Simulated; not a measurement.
Numerical settings for the radium ion Ra3+, [Hg] 6p5. Calculated with a radial shooting solver on a logarithmic mesh with Libxc functionals: scalar-relativistic Kohn-Sham, PBEsol, spin-polarised, spherical densities, point nucleus; open shells are filled with parallel spins first (spin-orbit coupling, left out, can overturn this in heavy ions). The defaults (mesh step 0.008 in ln r, mesh end at 40 bohr or more with all orbitals vanishing there, Anderson mixing 0.5 over 9 steps, residual threshold near 1e-9 with the energy settled to 1e-9 hartree or 1e-11 of itself, here a cap of 75 iterations) give E = -24966.198 hartree and 6p at -38.694 eV in 15 iterations. Run on one thread of a shared host, so times are rough (Arm Neoverse V1): 0.35 s of CPU time, 0.35 s wall, 15 iterations on 2546 mesh points. Changes against that run (0 stands for a change within the tolerance of the run):

| setting | iterations | converged | E (mhartree) | e(6p) (meV) | CPU (s) |
|---|---|---|---|---|---|
| mesh step in ln r 0.08 | 2 | no | diverged | - | 0.04 |
| mesh step in ln r 0.03 | 15 | yes | +0.014 | 0 | 0.11 |
| mesh step in ln r 0.12 | 4 | no | diverged | - | 0.02 |
| mesh end (bohr) 1 | 14 | level above zero | +3.78e+05 | +1.12e+06 | 0.29 |
| mesh end (bohr) 8 | 15 | yes | +0.00205 | +0.102 | 0.33 |
| residual threshold 1e-05 | 10 | yes | 0 | -0.0639 | 0.27 |
| residual threshold 0.001 | 9 | yes | +0.00173 | +0.83 | 0.25 |
| mixing 0.01 | 22 | yes | 0 | 0 | 0.48 |
| linear mixing, mixing 0.2 | 75 | no | 0 | 0 | 1.4 |
| linear mixing, mixing 1 | 75 | no | +3.31e+05 | -5.31e+05 | 3.4 |
| mixing history 20 | 19 | yes | 0 | 0 | 0.41 |
| iteration cap 8 | 8 | no | +0.00173 | +0.83 | 0.21 |

Settled on a wrong energy, with an occupied level pushed above zero by the early mesh end: mesh end (bohr) 1 (+378 hartree). Apart from these: no run marked as converged misses the energy by more than 1 mhartree. A mesh that ends early acts as a hard wall.
